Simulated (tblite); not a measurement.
Parent: `[CH3:1][NH:2][c:3]1[cH:4][cH:5][s:6][c:7]1[CH3:8]` with C1–N2–C3–C4 24°, C6H9NS.

Computed geometry: GFN2-xTB, gas phase. One conformer each, not checked by frequencies here.

| coordinate of the parent | value |
| --- | --- |
| C1–N2 | 1.445 Å |
| N2–C3 | 1.389 Å |
| C3–C4 | 1.423 Å |
| C4–C5 | 1.355 Å |
| C5–S6 | 1.717 Å |
| S6–C7 | 1.736 Å |
| C7–C8 | 1.491 Å |
| C3–C7 | 1.372 Å |
| C1–N2–C3 | 119.5° |
| N2–C3–C4 | 124.6° |
| N2–C3–C7 | 123.0° |
| C4–C3–C7 | 112.3° |
| C3–C4–C5 | 112.9° |
| C4–C5–S6 | 112.2° |
| C5–S6–C7 | 91.4° |
| S6–C7–C8 | 120.9° |
| C3–C7–S6 | 111.2° |
| C3–C7–C8 | 127.8° |

Q: How does the shared frame change in `[CH3:1][NH:2][c:3]1[c:4]([F:5])[cH:6][s:7][c:8]1[CH3:9]` with C1–N2–C3–C4 32°, C6H8FNS? Atoms pair as C1 = C1, N2 = N2, C3 = C3, C4 = C4, C5 = C6, S6 = S7, C7 = C8, C8 = C9 (parent first).

A: 
```
  parent  relative  value in the relative  change
   C1–N2     C1–N2                1.448 Å  +0.003
   N2–C3     N2–C3                1.385 Å  -0.004
   C3–C4     C3–C4                1.427 Å  +0.004
   C4–C5     C4–C6                1.356 Å  +0.001
   C5–S6     C6–S7                1.712 Å  -0.005
   S6–C7     S7–C8                1.735 Å  -0.001
   C7–C8     C8–C9                1.491 Å   0.000
   C3–C7     C3–C8                1.373 Å  +0.001
C1–N2–C3  C1–N2–C3                 120.5°    +1.0
N2–C3–C4  N2–C3–C4                 126.1°    +1.5
N2–C3–C7  N2–C3–C8                 123.4°    +0.4
C4–C3–C7  C4–C3–C8                 110.5°    -1.8
C3–C4–C5  C3–C4–C6                 114.8°    +1.9
C4–C5–S6  C4–C6–S7                 111.0°    -1.2
C5–S6–C7  C6–S7–C8                  91.8°    +0.4
S6–C7–C8  S7–C8–C9                 120.6°    -0.3
C3–C7–S6  C3–C8–S7                 112.0°    +0.8
C3–C7–C8  C3–C8–C9                 127.3°    -0.5
```

Of the parent's bonds, N2–C3, C3–C4 and C5–S6 change most and about equally (-0.005 to +0.004 Å). Bonds of the relative outside the shared frame: C4–F5 1.349 Å. Point group C1 → C1.

Q: How does the shared frame change in `[CH3:1][NH:2][c:3]1[cH:4][cH:5][s:6][cH:7]1` with C1–N2–C3–C4 28°, C5H7NS? Atoms pair as C1 = C1, N2 = N2, C3 = C3, C4 = C4, C5 = C5, S6 = S6, C7 = C7 (parent first).

A: 
```
  parent  relative  value in the relative  change
   C1–N2     C1–N2                1.445 Å   0.000
   N2–C3     N2–C3                1.385 Å  -0.004
   C3–C4     C3–C4                1.425 Å  +0.002
   C4–C5     C4–C5                1.355 Å   0.000
   C5–S6     C5–S6                1.717 Å   0.000
   S6–C7     S6–C7                1.723 Å  -0.013
   C3–C7     C3–C7                1.367 Å  -0.005
C1–N2–C3  C1–N2–C3                 119.8°    +0.3
N2–C3–C4  N2–C3–C4                 124.6°     0.0
N2–C3–C7  N2–C3–C7                 123.8°    +0.8
C4–C3–C7  C4–C3–C7                 111.5°    -0.8
C3–C4–C5  C3–C4–C5                 112.7°    -0.2
C4–C5–S6  C4–C5–S6                 112.4°    +0.2
C5–S6–C7  C5–S6–C7                  90.9°    -0.5
C3–C7–S6  C3–C7–S6                 112.4°    +1.2
```

Of the parent's bonds, S6–C7 changes most (-0.013 Å). Point group C1 → C1.

Q: How does the shared frame change in `[CH3:1][NH:2][c:3]1[cH:4][cH:5][s:6][c:7]1[SiH3:8]` with C1–N2–C3–C4 28°, C5H9NSSi? Atoms pair as C1 = C1, N2 = N2, C3 = C3, C4 = C4, C5 = C5, S6 = S6, C7 = C7 (parent first).

A: 
```tsv
parent	relative	value in the relative	change
C1–N2	C1–N2	1.444 Å	-0.001
N2–C3	N2–C3	1.382 Å	-0.007
C3–C4	C3–C4	1.422 Å	-0.001
C4–C5	C4–C5	1.356 Å	+0.001
C5–S6	C5–S6	1.714 Å	-0.003
S6–C7	S6–C7	1.743 Å	+0.007
C3–C7	C3–C7	1.378 Å	+0.006
C1–N2–C3	C1–N2–C3	120.6°	+1.1
N2–C3–C4	N2–C3–C4	124.1°	-0.5
N2–C3–C7	N2–C3–C7	122.9°	-0.1
C4–C3–C7	C4–C3–C7	112.9°	+0.6
C3–C4–C5	C3–C4–C5	112.6°	-0.3
C4–C5–S6	C4–C5–S6	112.4°	+0.2
C5–S6–C7	C5–S6–C7	91.7°	+0.3
C3–C7–S6	C3–C7–S6	110.3°	-0.9
```

Of the parent's bonds, N2–C3, S6–C7 and C3–C7 change most and about equally (-0.007 to +0.007 Å). Bonds of the relative outside the shared frame: C7–Si8 1.866 Å. Point group C1 → C1.

Timing: 4 timed runs behind this (GFN2-xTB geometry optimisation; inputs of 14 to 17 atoms) took 0.31 to 1.3 s of wall time each, on one thread of Arm Neoverse V1 or Arm Neoverse V2. The hosts were shared with other jobs, which can slow a run.
